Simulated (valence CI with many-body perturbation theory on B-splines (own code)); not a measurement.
Fm⁶⁹⁺: electric-dipole lines

Computed by configuration interaction combined with many-body perturbation theory (CI+MBPT): three valence electrons over a frozen Dirac-Fock core [Ar] 3d10, radial functions for each j: 11 s, 11 p, 9 d, 7 f, 5 g, 2 h, 1 i, with the one-electron correlation potential Σ1 (screened to all orders), the two-electron term Σ2, the three-electron term Σ3, Breit, model QED; selected single and double excitations, second order for the rest (own B-spline code, finite nucleus).

The last digits are not significant, and no measured levels were compared; by estimate large intervals hold to a few tenths of a per cent, small ones and those within an open d or f shell to about a per cent.

Lines 101 to 150 of 281 in falling wavelength, among levels below 127.60 Ry, chosen from the strongest by gf and those to the six lowest levels. Wavelengths and rates use the calculated energies. Electric multipoles are in the length gauge, E1 and E2 with the static RPA response of the core. Weak lines are less certain than strong ones. Lines between different terms over intervals too small for the method are left out, as are lines whose strength nearly cancels. The highest levels of a list are the least certain.

Levels are named by their leading jj configuration (3d3/2^4 stands for four electrons in 3d with j = 3/2), which in mixed levels can hold well under half, so a name can repeat and another be missing. Letters in brackets count levels of one name in rising energy.

```tsv
λ vac (Å)	Upper	Lower	A (s⁻¹)	log gf	Branch %
35.04	(4s 4p1/2 4f5/2) J=3/2	(4s 4p1/2 4d3/2) J=3/2 [b]	1.88e+11	-0.86	16.7
34.98	(4s 4p1/2 4d5/2) J=7/2	(4s 4p1/2 4p3/2) J=5/2	1.01e+12	0.17	95.7
34.86	(4s^2 4d5/2) J=5/2	(4s^2 4p3/2) J=3/2	1.28e+12	0.15	100.0
34.71	(4p1/2 4p3/2 4d5/2) J=5/2 [b]	(4p1/2 4p3/2^2) J=5/2	2.48e+11	-0.57	3.0
34.68	(4s 4p1/2 4d5/2) J=5/2 [a]	(4s 4p1/2 4p3/2) J=3/2 [a]	1.18e+12	0.11	95.3
34.67	(4p1/2 4p3/2 4d5/2) J=7/2 [b]	(4p1/2 4p3/2^2) J=5/2	1.79e+12	0.41	28.2
34.65	(4s 4p1/2 4f5/2) J=3/2	(4s 4p1/2 4d3/2) J=1/2	6.61e+11	-0.32	58.6
34.61	(4s 4p3/2 4d5/2) J=3/2 [b]	(4s 4p3/2^2) J=1/2	1.07e+12	-0.11	10.5
34.59	(4s 4p3/2 4d5/2) J=5/2 [b]	(4s 4p3/2^2) J=3/2	2.16e+12	0.37	20.2
34.59	(4s^2 4f5/2) J=5/2	(4s^2 4d3/2) J=3/2	7.15e+11	-0.11	87.9
34.54	(4p1/2 4p3/2 4d5/2) J=5/2 [b]	(4p1/2 4p3/2^2) J=3/2	1.99e+12	0.33	24.2
34.51	(4s 4p3/2 4d5/2) J=7/2 [a]	(4s 4p3/2^2) J=5/2	1.19e+12	0.23	51.0
34.31	(4s 4p3/2 4d5/2) J=3/2 [a]	(4s 4p3/2^2) J=5/2	2.16e+11	-0.82	8.9
34.12	(4p1/2 4p3/2 4d5/2) J=3/2 [b]	(4p1/2 4p3/2^2) J=5/2	1.32e+11	-1.04	1.8
34.12	(4s 4p1/2 4d5/2) J=5/2 [b]	(4s 4p1/2 4p3/2) J=5/2	2.33e+11	-0.61	20.0
33.90	(4s 4p1/2 4d5/2) J=3/2	(4s 4p1/2 4p3/2) J=5/2	3.29e+10	-1.64	1.8
33.53	(4p1/2^2 4f5/2) J=5/2	(4p1/2^2 4d3/2) J=3/2	9.10e+11	-0.04	73.8
33.51	(4s 4p1/2 4f5/2) J=7/2	(4s 4p1/2 4d3/2) J=5/2	8.05e+11	0.04	91.5
33.38	(4s 4p3/2 4d5/2) J=7/2 [b]	(4s 4p3/2^2) J=5/2	1.05e+12	0.15	10.9
33.32	(4s 4p1/2 4f5/2) J=5/2 [a]	(4s 4p1/2 4d3/2) J=3/2 [a]	8.80e+11	-0.06	89.6
32.88	(4s 4p1/2 4f5/2) J=5/2 [b]	(4s 4p1/2 4d3/2) J=5/2	1.89e+11	-0.73	20.6
32.88	(4s 4p1/2 4d5/2) J=5/2 [b]	(4s 4p1/2 4p3/2) J=3/2 [a]	1.12e+10	-1.96	1.0
32.67	(4s 4p1/2 4d5/2) J=3/2	(4s 4p1/2 4p3/2) J=3/2 [a]	1.17e+11	-1.13	6.3
31.88	(4s 4p3/2 4d5/2) J=5/2 [b]	(4s 4p3/2^2) J=5/2	9.03e+10	-1.08	0.8
28.41	(4s^2 4f5/2) J=5/2	(4s 4p1/2 4p3/2) J=3/2 [b]	7.41e+10	-1.27	9.1
27.32	(4s^2 4f5/2) J=5/2	(4s 4p1/2 4p3/2) J=5/2	8.27e+06	-5.26	0.0
26.52	(4s^2 4f5/2) J=5/2	(4s 4p1/2 4p3/2) J=3/2 [a]	2.80e+09	-2.75	0.3
25.54	(4s^2 4f7/2) J=7/2	(4s 4p1/2 4p3/2) J=5/2	8.29e+07	-4.19	0.0
20.82	(4p1/2^2 4d3/2) J=3/2	(4s^2 4p3/2) J=3/2	6.78e+08	-3.75	0.2
19.03	(4s 4p1/2 4p3/2) J=3/2 [a]	(4s^2 4p1/2) J=1/2	8.89e+10	-1.71	92.5
18.97	(4p1/2 4p3/2 4d5/2) J=7/2 [a]	(4s 4p1/2 4d5/2) J=5/2 [b]	4.28e+11	-0.73	6.2
18.94	(4s 4p3/2 4d5/2) J=5/2 [a]	(4s^2 4d5/2) J=5/2	1.58e+12	-0.29	59.8
18.82	(4s 4p3/2^2) J=5/2	(4s^2 4p3/2) J=3/2	2.54e+12	-0.09	99.9
18.76	(4p1/2 4p3/2 4d5/2) J=3/2 [a]	(4s 4p1/2 4d5/2) J=3/2	3.69e+12	-0.11	54.0
18.72	(4s 4p3/2 4d5/2) J=7/2 [a]	(4s^2 4d5/2) J=5/2	8.62e+11	-0.44	37.1
18.72	(4p1/2 4p3/2 4d5/2) J=7/2 [a]	(4s 4p1/2 4d5/2) J=7/2	4.24e+11	-0.75	6.2
18.69	(4p1/2 4p3/2^2) J=3/2	(4s 4p1/2 4p3/2) J=1/2	5.12e+12	0.03	38.2
18.66	(4s 4p3/2 4d5/2) J=3/2 [a]	(4s^2 4d5/2) J=5/2	9.84e+11	-0.69	40.3
18.63	(4p1/2 4p3/2 4d5/2) J=5/2 [a]	(4s 4p1/2 4d5/2) J=5/2 [b]	3.64e+12	0.06	52.8
18.62	(4p1/2 4p3/2^2) J=3/2	(4s 4p1/2 4p3/2) J=3/2 [b]	8.66e+11	-0.75	6.5
18.58	(4p1/2 4p3/2 4d5/2) J=9/2	(4s 4p1/2 4d5/2) J=7/2	4.28e+12	0.35	97.6
18.57	(4p1/2 4p3/2^2) J=5/2	(4s 4p1/2 4p3/2) J=3/2 [b]	4.90e+12	0.18	53.7
18.52	(4p1/2 4p3/2 4d3/2) J=5/2 [a]	(4s 4p1/2 4d3/2) J=5/2	2.21e+12	-0.17	41.5
18.42	(4p1/2 4p3/2 4d5/2) J=7/2 [a]	(4s 4p1/2 4d5/2) J=5/2 [a]	5.88e+12	0.38	85.8
18.42	(4p1/2 4p3/2 4d3/2) J=3/2 [a]	(4s 4p1/2 4d3/2) J=5/2	1.49e+12	-0.52	20.2
18.38	(4p1/2 4p3/2 4d5/2) J=5/2 [a]	(4s 4p1/2 4d5/2) J=7/2	1.23e+12	-0.43	17.9
18.38	(4s 4p3/2 4d5/2) J=7/2 [b]	(4s^2 4d5/2) J=5/2	8.55e+12	0.54	88.7
18.36	(4p1/2 4p3/2 4d3/2) J=3/2 [b]	(4s 4p1/2 4d3/2) J=3/2 [b]	1.60e+12	-0.49	8.9
18.32	(4p1/2 4p3/2 4d5/2) J=5/2 [b]	(4s 4p1/2 4d5/2) J=3/2	2.27e+12	-0.16	27.7
18.32	(4s 4p3/2 4d3/2) J=3/2 [b]	(4s^2 4d3/2) J=3/2	6.53e+12	0.12	34.3
```

Task: How does gf follow from A for the line at 34.98 Å?

Result: gf = 1.4992 × (2J+1)_upper × A / σ², with σ = 2858605 cm⁻¹ and 2J+1 = 8: gf = 1.48.

The calculation behind this took 2 min on one thread of Arm Neoverse V1. The host was shared with other jobs, which can slow a run.
